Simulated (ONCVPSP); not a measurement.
# zinc (Zn): ONCV pseudisation with PBEsol, scalar-relativistic reference atom.

Zn (Z = 30), optimised norm-conserving Vanderbilt (ONCV), made with ONCVPSP 4.0.1 (PBEsol, scalar-relativistic). Core [Ne] 3s2, reference 3p6 3d10 4s1.75 4p0.25. Waves: 4s: rc 2.15 bohr, ncon 4, nbas 7, qcut 3.5 1/bohr, 2 projectors, debl 0.7 Ha; 3p+4p: rc 1.30 bohr, ncon 3, nbas 8, qcut 10.4 1/bohr, 2 projectors; 3d: rc 1.00 bohr, ncon 3, nbas 8, qcut 18.9 1/bohr, 3 projectors, debl 0.7 Ha; f scattering state at 0.23 Ha: rc 2.35 bohr, ncon 4, nbas 8, qcut 5.1 1/bohr, 2 projectors, debl 0.7 Ha. Local part: polynomial inside 0.80 bohr (lpopt 3, dvloc0 2 Ha). Core correction: none.

All-electron outer shells of the reference configuration (PBEsol, scalar-relativistic, ld1.x):

```
shell  level (eV)  outermost node (bohr)  outermost maximum (bohr)
   2p    -1004.05                      –                      0.15
   3s     -129.54                   0.28                      0.59
   3p      -83.87                   0.25                      0.59
   3d      -10.77                      –                      0.56
   4s       -6.40                   0.85                      2.09
   4p       -1.37                   0.92                      3.00
```

**Question.** Does the generator finish with these settings?

**Answer.** Yes, a potential is produced and its reference levels are reproduced.

**Question.** Estimate the cutoffs (Ha) at which the residual kinetic energy of the hardest occupied pseudo-wave falls to 1 and 0.1 mHa per electron.

**Answer.** 117 Ha and 134 Ha.

**Question.** Does the potential have ghost states?

**Answer.** Ghosts flagged at negative energy: s at -61.0 eV; no localised positive-energy state flagged. A true bound ghost makes a file unfit for plane-wave use.

**Question.** Which valence shell sets the plane-wave cutoff?

**Answer.** 3d: 117 Ha for 1 mHa per electron, against 40 Ha for 3p.

Its largest configuration-test error is -4.7 meV (3p6 3d10 4s1 4p0). 1 of 4 tests not solved or not reliable.

Run time: the ONCVPSP run behind this took 9.3 s on one thread (processor not recorded).
